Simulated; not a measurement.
TiHMe3 (C3H10Ti). Charge 0, multiplicity 1. Geometry PBE0-D4/def2-SVP; atoms count from 1.

```xyz
14

Ti    0.030    0.038   -0.480
H     0.169    0.148   -2.184
C    -0.422    1.887    0.256
H    -0.269    2.573   -0.600
H     0.242    2.187    1.084
H    -1.474    1.947    0.582
C     1.821   -0.606    0.263
H     2.281   -1.212   -0.540
H     1.705   -1.228    1.166
H     2.476    0.254    0.487
C    -1.436   -1.310   -0.040
H    -1.004   -2.272    0.285
H    -1.973   -1.462   -0.997
H    -2.147   -0.946    0.720
```

Q: Estimate the Mulliken populations from the PBE0/def2-TZVP orbitals of the program.

A: 
```
atom  charge (e)  d electrons
 Ti1        0.97         2.11
  H2       -0.17            –
  C3       -0.70            –
  H4        0.15            –
  H5        0.14            –
  H6        0.14            –
  C7       -0.71            –
  H8        0.15            –
  H9        0.14            –
 H10        0.14            –
 C11       -0.70            –
 H12        0.14            –
 H13        0.15            –
 H14        0.14            –
```
Mulliken values depend strongly on the basis.

Q: And the Mayer bond orders between heavy atoms (over 0.3)?

A: Ti1–C3 0.94 (2.04 Å); Ti1–C7 0.95 (2.04 Å); Ti1–C11 0.94 (2.04 Å).
